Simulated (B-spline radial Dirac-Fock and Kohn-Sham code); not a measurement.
ΔSCF core binding energies without Breit or QED terms, calculated with a radial B-spline solver.

A sound run for the Fm atom in the configuration [Rn] 5f12 7s2: The ground state converged in 11 iterations, with total energy -34863.66183 Ha, virial ratio 1.77761 and highest orbital energy -5.55 eV. ΔSCF binding energies: K (1s) 142914.7 eV, L3 (2p3/2) 20947.7 eV, M5 (3d5/2) 4506.1 eV.

A second run, with one unsound setting: The ground state had not converged after 3 iterations, with total energy -34863.60586 Ha, virial ratio 1.77785 and highest orbital energy -5.31 eV. ΔSCF binding energies: K (1s) 142913.2 eV, L3 (2p3/2) 20946.2 eV, M5 (3d5/2) 4504.7 eV (not all states converged, so these are not final).

```
iter   energy (Ha)        error
   1   -34860.42416793  5.04e+00
   2   -34862.53556970  3.27e-01
   3   -34863.60585875  9.98e-02
```

Question: Which fault fits the second run best?
A. too few iterations
B. mesh too coarse
C. speed of light below Z
D. functional not served

Answer: A. The input had maxit = 3: maxit ends the run before self-consistency.
